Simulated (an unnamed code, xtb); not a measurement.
## C2HGeO−: which of two structures lies lower

We compare a, a singlet given by its coordinates, with b, `O=C[C]#[Ge-]`, a singlet. Both are isolated ions in the gas phase, relaxed with PBE0-D3(BJ)/def2-SVPD.

a (Å):

```xyz
5

C    -0.3304    0.0356   -0.4596
C     0.4922    0.3325    0.6114
Ge   -0.2294    1.9217   -0.4175
O     1.1628   -0.1665    1.5203
H    -0.7099   -0.8927   -0.9157
```

Close contacts (Å): C1–C2 1.38, C1–Ge3 1.89, C2–Ge3 2.03, C2–O4 1.23, C1–H5 1.10.

b (Å):

```yaml
atoms:
  - { symbol: C, position_ang: [-0.7069, 1.3099, 0.6529] }
  - { symbol: C, position_ang: [0.2043, 1.2205, -0.4148] }
  - { symbol: Ge, position_ang: [1.2554, 0.9724, -1.7643] }
  - { symbol: O, position_ang: [-0.8314, 2.1965, 1.5107] }
  - { symbol: H, position_ang: [-1.4145, 0.4323, 0.7108] }
```

Q: Estimate which is lower in electronic energy at CCSD(T)/def2-SVPD + ΔMP2/def2-TZVPPD, and by roughly how much.

A: Not settled: CCSD(T)/def2-SVPD + ΔMP2/def2-TZVPPD gives E(b) − E(a) = +1.30 kcal/mol, but this leans on the basis-set step: CCSD(T) alone gives −1.46 kcal/mol.

Level by level:

```tsv
level	geometry	E(b) − E(a) (kcal/mol)	departure from the last row (kcal/mol)	job, with rough time for the two
GFN2-xTB	GFN2-xTB	+7.76	+6.46	optimisation
HF/STO-3G	GFN2-xTB	+18.90	+17.60	single point, 0.3 s
r2SCAN-D4/def2-SVPD	GFN2-xTB	+3.03	+1.73	single point, 3.4 s
PBE0-D3(BJ)/def2-SVPD	PBE0-D3(BJ)/def2-SVPD	+5.70	+4.40	optimisation, 33 s
HF/def2-SVPD	PBE0-D3(BJ)/def2-SVPD	+0.69	−0.61	part of the CCSD(T) run
MP2/def2-SVPD	PBE0-D3(BJ)/def2-SVPD	−0.35	−1.65	part of the CCSD(T) run
CCSD(T)/def2-SVPD	PBE0-D3(BJ)/def2-SVPD	−1.46	−2.76	single point
CCSD(T)/def2-SVPD + ΔMP2/def2-TZVPPD	PBE0-D3(BJ)/def2-SVPD	+1.30		single point, 29 s
```

CCSD(T)/def2-SVPD puts the two in the other order. MP2/def2-SVPD finds them nearly level. The largest departure from CCSD(T)/def2-SVPD + ΔMP2/def2-TZVPPD is that of HF/STO-3G, 17.60 kcal/mol. The last row adds to CCSD(T) the change of the MP2 difference between the two basis sets, here +2.76 kcal/mol.

With harmonic frequencies from PBE0-D3(BJ)/def2-SVPD (ideal gas, rigid rotor, one conformer each, 400 K, 1 atm): the zero-point term adds +0.23 kcal/mol; ΔH is +1.77 and ΔG +0.90 kcal/mol.

The T1 diagnostic of structure b is large, so the coupled-cluster value is less sure. The correlated steps freeze 12 core orbitals; the filled d shell of Ge is correlated, in a basis made for valence electrons. Programs: unnamed code, xtb 6.7.1; the last row on 2 threads of Arm Neoverse V1 on a shared host.
